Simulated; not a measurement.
Reactions of F2H4OSiSn, SMILES `[F][SnH]([F])[O][SiH3]`.

Isolated molecules relaxed with PBE0-D4/def2-TZVP; ΔE leaves out vibrations. CBS: MP2 limit from def2 TZ/QZ plus the TZ coupled-cluster correction, frozen cores. This one scheme is used for every species, atoms too. DFT in def2-TZVPP. Open shells (•) are unrestricted, without spin–orbit coupling. Spin–orbit coupling would lower the free atoms: a little for F. Elements past krypton have def2 core potentials. Bonds to Br, In, Sn are less sure, by a few kJ/mol each and by 10 to 20 or more in all where they break to atoms, as the def2 sets lack core-valence functions. Scalar relativity is left out up to krypton. Each species was taken in one conformer, which may not be the lowest.

```json
{"reaction": "`[F][SnH]([F])[O][SiH3]` + H₂ → `[F][SnH2][F]` + silanol", "CCSD/CBS(def2) (eV)": "0.25", "r2SCAN-D4 (eV)": "0.23"}
{"reaction": "`[F][SnH]([F])[O][SiH3]` → `[F][Sn][F]` + silanol", "CCSD/CBS(def2) (eV)": "-0.14", "r2SCAN-D4 (eV)": "-0.17"}
{"reaction": "`[F][SnH]([F])[O][SiH3]` + `O[Si]Br` → `[SiH3]O[Si]Br` + `[OH][SnH]([F])[F]`", "CCSD/CBS(def2) (eV)": "0.03", "r2SCAN-D4 (eV)": "0.00"}
{"reaction": "`[F][SnH]([F])[O][SiH3]` → F• + `[F][SnH][O][SiH3]`•", "CCSD/CBS(def2) (eV)": "5.12", "r2SCAN-D4 (eV)": "4.90"}
{"reaction": "`[F][SnH]([F])[O][SiH3]` + `[NH2][In]([OH])[SH]` → `[NH2][In]([SH])[O][SiH3]` + `[OH][SnH]([F])[F]`", "CCSD/CBS(def2) (eV)": "-0.07", "r2SCAN-D4 (eV)": "-0.10"}
{"reaction": "`[F][SnH]([F])[O][SiH3]` → H–F + `[F][Sn][O][SiH3]`", "CCSD/CBS(def2) (eV)": "-0.01", "r2SCAN-D4 (eV)": "0.06"}
{"reaction": "`[F][SnH]([F])[O][SiH3]` + `C[SiH](O)S` → `C[SiH](S)O[SiH3]` + `[OH][SnH]([F])[F]`", "CCSD/CBS(def2) (eV)": "-0.03", "r2SCAN-D4 (eV)": "-0.06"}
{"reaction": "`[F][SnH]([F])[O][SiH3]` + CH₃OH → `C[O][SnH]([F])[O][SiH3]` + H–F", "CCSD/CBS(def2) (eV)": "0.26", "r2SCAN-D4 (eV)": "0.33"}
```

**Question.** Give the CCSD(T)/CBS values in the same order. (An estimate is asked.)

**Answer.** The program gave: 0.30, -0.11, 0.02, 5.23, -0.08, 0.00, -0.03, 0.23 eV.

Largest T1 diagnostic: 0.017, for `[F][SnH][O][SiH3]`•.

Wall-clock times of runs on species here (2 to 13 atoms): PBE0-D4/def2-TZVPP single point (17 runs), 0.05 to 15 s each on 2 to 4 threads, plus one NVIDIA H100 GPU for one of the runs; PBE0-D4/def2-TZVP vibrational analysis (13 runs), 0.15 s to 2.8 min each on 2 to 4 threads. They ran on various AMD EPYC, Arm Neoverse and Intel Xeon processors (where recorded). Some hosts and some GPUs were shared, so the times are rough. The program was a development build.
